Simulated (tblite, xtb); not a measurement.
H$_{6}$BP, triplet, at the geometry of the source list (a higher spin typed on purpose: for a closed-shell molecule this is an excited state). Base run: GFN1-xTB (xtb 6.7.1).

Here is a job for xtb.
```
$ xtb mol.xyz --gfn 1 --uhf 2 --json

# file mol.xyz
8

B      0.36690000     0.85550000     0.59250000
H      1.48550000     0.56600000     0.88240000
H      0.28800000     1.78950000    -0.14270000
H     -0.37050000     0.91610000     1.52620000
P     -0.26610000    -0.62040000    -0.42970000
H      0.35640000    -0.97610000    -1.61900000
H     -1.56330000    -0.63340000    -0.92520000
H     -0.29690000    -1.89720000     0.11560000
```

Programs used: tblite, xtb; a row that names a program was run with it.

Each row names what was changed in the base input (with any setting that the change needs).

```json
[
 {"change": "base", "ΔE vs base (kcal/mol)": "0.000", "dipole (D)": "0.83", "G_solv (kcal/mol)": "-", "SCF cycles": "17"},
 {"change": "alpb = water", "ΔE vs base (kcal/mol)": "0.68", "dipole (D)": "1.26", "G_solv (kcal/mol)": "0.52", "SCF cycles": "17"},
 {"change": "etemp = 5000", "ΔE vs base (kcal/mol)": "-34.67", "dipole (D)": "0.83", "G_solv (kcal/mol)": "-", "SCF cycles": "12"},
 {"change": "program = tblite; method = gfn1; option = (--etemp, 2000)", "ΔE vs base (kcal/mol)": "-11.65", "dipole (D)": "-", "G_solv (kcal/mol)": "-", "SCF cycles": "-"},
 {"change": "program = tblite; method = gfn1; option = --spin-polarized", "ΔE vs base (kcal/mol)": "-6.71", "dipole (D)": "-", "G_solv (kcal/mol)": "-", "SCF cycles": "-"},
 {"change": "program = tblite; method = gfn1; option = (--efield, 0,0,0.1)", "ΔE vs base (kcal/mol)": "0.117", "dipole (D)": "-", "G_solv (kcal/mol)": "-", "SCF cycles": "-"},
 {"change": "alpb = ch2cl2", "ΔE vs base (kcal/mol)": "-3.09", "dipole (D)": "1.15", "G_solv (kcal/mol)": "-3.17", "SCF cycles": "17"},
 {"change": "gbsa = thf", "ΔE vs base (kcal/mol)": "-2.91", "dipole (D)": "1.23", "G_solv (kcal/mol)": "-3.05", "SCF cycles": "17"},
 {"change": "etemp = 3000", "ΔE vs base (kcal/mol)": "-19.08", "dipole (D)": "0.76", "G_solv (kcal/mol)": "-", "SCF cycles": "12"},
 {"change": "alpb = benzene", "ΔE vs base (kcal/mol)": "-2.51", "dipole (D)": "1.11", "G_solv (kcal/mol)": "-2.58", "SCF cycles": "17"}
]
```

ALPB and GBSA are two models with their own fitted parameters for each solvent, which aren't always the measured dielectric constant.
